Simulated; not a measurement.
Results of a calculation; reference values are marked as such.
Sm+, 61 electrons, occupied as [Kr] 4d10 4f6 5s1.5 5p6 6s1 5f0.5 (fractional occupations, a model configuration).

Code: a radial shooting solver on a logarithmic mesh with Libxc functionals. Model: Dirac Kohn-Sham, PBE, spin-unpolarised, spherical densities, finite nucleus; open shells fill j = l - 1/2 first; Fermi nuclear charge, rms radius 5.0819 fm.

Energy parts (hartree):
| part | energy |
|---|---|
| total | -10432.7524 |
| kinetic | 11310.6594 |
| electron-nucleus | -25538.9818 |
| Hartree | 4031.6101 |
| exchange-correlation | -236.0401 |

Orbitals (lengths in bohr, moments of r in powers of bohr):
orbital  occ.  eigenvalue (hartree)      <r^2>      <r^4>
1s1/2       2             -1713.881  0.0007049  1.318e-06
2s1/2       2             -280.2623    0.01105  0.0002114
2p1/2       2             -265.6851   0.008048  0.0001315
2p3/2       4             -243.5304   0.009291  0.0001696
3s1/2       2             -61.69828    0.07417   0.008328
3p1/2       2             -55.42172    0.06933   0.007627
3p3/2       4             -50.93553    0.07654   0.009232
3d3/2       4             -40.04650    0.06157   0.006797
3d5/2       6             -39.07209    0.06359   0.007211
4s1/2       2             -12.57330     0.3790     0.2092
4p1/2       2             -10.16684     0.4010     0.2409
4p3/2       4              -9.18359     0.4408     0.2912
4d3/2       4              -5.22343     0.5139     0.4316
4d5/2       6              -5.04790     0.5299     0.4592
5s1/2     1.5              -1.97812      2.209      7.212
5p1/2       2              -1.32731      2.802      12.09
5p3/2       4              -1.19332      3.130      15.13
4f5/2       6              -0.49196      1.264      4.820
4f7/2       0              -0.47176      1.308      5.233
6s1/2       1              -0.38302      15.10      336.8
5f5/2     0.5              -0.07616      102.5      15690
5f7/2       0              -0.07610      102.8      15760

The highest occupied level is 5f5/2 at -2.072 eV. The configuration is held as typed, so some empty levels lie below it. The density falls to 0.001 e/bohr^3 at r = 4.50 bohr. The electron density at the nucleus is 5.331e+05 e/bohr^3.

Cost: the calculation behind this took 0.24 s on one thread (processor not recorded).
